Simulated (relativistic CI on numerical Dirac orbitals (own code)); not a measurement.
# Po²³⁺: sensitivity of the levels to the model

Base calculation: Dirac-Coulomb-Breit CI, orbitals from a KLI potential per configuration, model QED (radiative potential, 1s self-energy scaled to tabulated hydrogen-like ionisation energies), unscaled Slater integrals.

CI space (outside the closed core [Kr] 4d10): 4f14 5s, 4f14 5p, 4f13 5s2, 4f14 5d, 4f12 5s 5p2, 4f13 5s 5p, 4f12 5s2 5p, 4f13 5p2, 4f14 5f, 4f12 5s 5d2, 4f12 5s2 5d, 4f14 5g, 4f13 5s 5d, 4f13 5p 5d, 4f12 5s 5p 5d, 4f14 6s. Levels of other configurations are missing.

The lowest level and the first level of each name with at least 55 % of one term (blank where a level has no safe partner in the second run):

```csv
Level,Base (cm⁻¹),Shift (cm⁻¹)
4f14 5s 2S_1/2,0,0
4f14 5p 2P°_1/2,420981,-2899
4f13 5s2 2F°_7/2,471201,-5414
4f13 5s2 2F°_5/2,519848,-3551
4f14 5p 2P°_3/2,728164,+472
4f13 5s 5p 4G_11/2,1143968,-4640
4f13 5s 5p 2D_3/2,1153649,-4861
4f13 5s 5p 4F_9/2,1164096,-4781
4f13 5s 5p 4D_1/2,1183612,-3130
4f13 5s 5p 2G_9/2,1201763,-2852
4f13 5s 5p 2F_7/2,1243932,-4899
4f13 5s 5p 2F_5/2,1292576,-3072
4f12 5s2 5p 4G°_11/2,1365839,-13339
4f14 5d 2D_3/2,1387911,+2060
4f14 5d 2D_5/2,1444019,+3128
4f12 5s2 5p 2K°_13/2,1474720,-10789
4f12 5s2 5p 2H°_11/2,1478728,-11118
4f12 5s2 5p 4P°_1/2,1481384,-13191
4f12 5s2 5p 2P°_1/2,1596634,-12047
4f13 5p2 4F°_9/2,1599156,-7597
4f13 5p2 2P°_3/2,1607278,-7538
```

At this charge transitions that keep the count of f electrons are usually good to a few per cent. Levels that differ in their count of f electrons can be misplaced by several ten thousand cm⁻¹, since the correlation energy of f electrons is missing or only estimated; rates across such gaps can be off by orders of magnitude.

Problem. One thing was changed in a second run, which moved the levels as shown. Which?
A. configuration mixing switched off
B. Breit term removed
C. one mean potential for all configurations
D. QED terms removed

Solution. B. Breit term removed. The Breit term mainly narrows fine-structure intervals, so removing it widens them.

LS names give the leading component of a level, which can be under half, so a name can repeat, a term be missing and a line seem to break the LS rules.

Of two timed runs behind this, the shorter took 2.9 s of wall time and the longer 3.2 s, on one thread (processor not recorded).
